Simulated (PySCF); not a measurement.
A calculated (PBE, PySCF 2.14, cc-pVDZ-X2C, scalar relativity by spin-free X2C-1e) atom or ion has these occupied shells.

```tsv
shell	electrons	orbital energy (eV)	rms radius, mean of both spins (bohr)
1s α	1	-138174.1	0.0136
1s β	1	-138174.0	0.0136
2s α	1	-26592.9	0.0552
2s β	1	-26592.9	0.0552
2p α	3	-21731.7	0.0531
2p β	3	-21731.6	0.0531
3s α	1	-6887.1	0.141
3s β	1	-6886.5	0.141
3p α	3	-5553.4	0.148
3p β	3	-5552.8	0.148
3d α	5	-4422.0	0.136
3d β	5	-4421.5	0.136
4s α	1	-1842.9	0.302
4s β	1	-1842.6	0.302
4p α	3	-1405.2	0.328
4p β	3	-1404.8	0.328
4d α	5	-979.63	0.343
4d β	5	-979.28	0.343
4f α	7	-561.16	0.334
4f β	7	-560.61	0.334
5s α	1	-438.26	0.613
5s β	1	-436.50	0.613
5p α	3	-297.42	0.691
5p β	3	-295.20	0.691
5d α	5	-153.71	0.807
5d β	5	-151.10	0.807
6s α	1	-78.722	1.34
6s β	1	-76.417	1.34
6p α	3	-44.967	1.67
6p β	3	-43.205	1.67
5f α	7	-26.293	1.21
5f β	3	-24.272	1.21
7s α	1	-17.645	3.53
```

**Question.** Name the element and its charge.

**Answer.** Es²⁺ (einsteinium, charge +2), in [Rn] 5f10 7s1, one real determinant (an excited configuration).
